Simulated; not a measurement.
Reactions of AlH8NSi2 (`[AlH2][NH][SiH2][SiH3]`).

Isolated molecules relaxed with PBE0-D4/def2-TZVP; ΔE leaves out vibrations. CCSD(T)/CBS adds triple-zeta CCSD(T) − MP2 to the extrapolated MP2 energy (def2 sets, frozen cores). This one scheme is used for every species. Functionals use def2-TZVPP. B3LYP here is the variant with VWN-RPA as its local correlation; programs differ in this. For Se outer-core shells are correlated without core-valence functions, which leaves a few kJ/mol of doubt a bond. Scalar relativity is left out up to krypton. One conformer a species, not always the lowest.

```
                                                                           reaction  MP2/CBS(def2) (eV)  B2PLYP (eV)  B3LYP-D4 (eV)
              `[AlH2][NH][SiH2][SiH3]` + silanol → `[AlH2][NH][SiH2]O[SiH3]` + SiH₄               -1.43        -1.41          -1.37
              `[AlH2][NH][SiH2][SiH3]` + `CNCO` → `OC[NH][AlH2]` + `CN[SiH2][SiH3]`                0.20         0.18           0.16
`[AlH2][NH][SiH2][SiH3]` + `B[SiH](F)Cl` → `F[SiH](Cl)[SiH2][SiH3]` + `B[NH][AlH2]`               -1.08        -1.10          -1.12
        `[AlH2][NH][SiH2][SiH3]` + `FC1NCO1` → `FC1OCN1[SiH3]` + `[AlH2][NH][SiH3]`               -0.63        -0.56          -0.53
          `[AlH2][NH][SiH2][SiH3]` + `FC1BO1` → `[SiH3]C1BO1` + `F[SiH2][NH][AlH2]`               -2.45        -2.27          -2.15
  `[AlH2][NH][SiH2][SiH3]` + `N1[SiH2]P1` → `[SiH3]N1[SiH2]P1` + `[AlH2][NH][SiH3]`               -0.90        -0.82          -0.78
          `[AlH2][NH][SiH2][SiH3]` + `C#CSCN` → `NC[SiH2][NH][AlH2]` + `C#CS[SiH3]`               -0.79        -0.68          -0.61
       `[AlH2][NH][SiH2][SiH3]` + `O=C(O)O` → `O=C(O)O[SiH2][SiH3]` + `[NH2][AlH2]`               -0.33        -0.33          -0.33
     `[AlH2][NH][SiH2][SiH3]` + `N=C[SeH]` → `[AlH2]/[N]=C\[SeH]` + `N[SiH2][SiH3]`                0.09         0.05           0.03
              `[AlH2][NH][SiH2][SiH3]` + `CSBO` → `CSBO[SiH3]` + `[AlH2][NH][SiH3]`               -1.03        -0.98          -0.94
```

(1) Give the CCSD(T)/CBS values in the same order. (An estimate is asked.)

Largest T1 diagnostic: 0.016, for `[SiH3]C1BO1`.

Results:

(1) Computed: -1.37, 0.20, -1.08, -0.53, -2.29, -0.79, -0.71, -0.33, 0.13, -0.95 eV.

Wall times of runs on species here (5 to 14 atoms): PBE0-D4/def2-TZVPP single point (29 runs), 0.45 to 7.5 s each on 2 to 4 threads, plus one NVIDIA H100 GPU for one of the runs; B3LYP-D4/def2-TZVPP single point (29 runs), 0.65 to 11 s each on 2 to 4 threads, plus one NVIDIA H100 GPU for one of the runs; CCSD(T)/def2-TZVPP single point (29 runs), 1 s to 16 min each on 2 to 4 threads, plus one NVIDIA H100 GPU for 2 of the runs; PBE0-D4/def2-TZVP vibrational analysis (23 runs), 9 s to 3.1 min each on 2 to 4 threads. They ran on various AMD EPYC, Arm Neoverse and Intel Xeon processors (where recorded). Some hosts and some GPUs were shared, and the program was a development build.
